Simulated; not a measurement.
Reactions of CH8AlNSi (`N[SiH2][CH2][AlH2]`).

Program: an electronic-structure code. Geometries: PBE0-D4/def2-TZVP. ΔE: electronic, gas phase. CCSD(T)/CBS is the MP2 limit (def2-TZVPP, def2-QZVPP) plus CCSD(T) − MP2 in def2-TZVPP, frozen cores. This one scheme is used for every species, atoms too. For atomizations the MP2-based limit and the directly extrapolated one differ by several kJ/mol either way, and by 10 to 25 for some Ge, Se and Sn compounds, so smaller differences from it don't rank the levels. No spin–orbit coupling; open shells (•) take unrestricted orbitals. Spin–orbit coupling would lower the free atoms: a little for Al, C, Si. Each species was taken in one conformer, which may not be the lowest.

(1) Order these by ΔE at CCSD(T)/CBS, lowest first. (Best estimate.)
A. `N[SiH2][CH2][AlH2]` → Al• + C• + 8 H• + N• + Si•
B. `N[SiH2][CH2][AlH2]` → `CN[SiH2][AlH2]`
C. `N[SiH2][CH2][AlH2]` + `C[SiH2]CS` → `C[SiH2]C[S][AlH2]` + `C[SiH2]N`
D. `N[SiH2][CH2][AlH2]` + `N[SiH2]N` → `N[SiH2]N[CH2][AlH2]` + `N[SiH3]`
E. `N[SiH2][CH2][AlH2]` → `[CH3][AlH2]` + `N[SiH]`
F. `N[SiH2][CH2][AlH2]` → `[CH3][Al]([NH2])[SiH3]`
G. `N[SiH2][CH2][AlH2]` + `BS` → `B[S][AlH2]` + `C[SiH2]N`
H. `N[SiH2][CH2][AlH2]` → `[CH2]` (triplet) + `N[SiH2][AlH2]`

Largest T1 diagnostic: 0.018, for Al•.

Results:

(1) G (-91.4 kJ/mol), C (-72.7 kJ/mol), F (-51.7 kJ/mol), B (+111.8 kJ/mol), D (+120.9 kJ/mol), E (+171.3 kJ/mol), H (+501.6 kJ/mol), A (+3885.6 kJ/mol).

Wall times of runs on species here (3 to 14 atoms): PBE0-D4/def2-TZVPP single point (15 runs), 0.5 to 6 s each; PBE0-D4/def2-TZVP vibrational analysis (12 runs), 1.9 s to 2.1 min each. They ran on 2 to 4 threads of various AMD EPYC, Arm Neoverse and Intel Xeon processors (where recorded). Some hosts were shared with other jobs. The program was a development build.
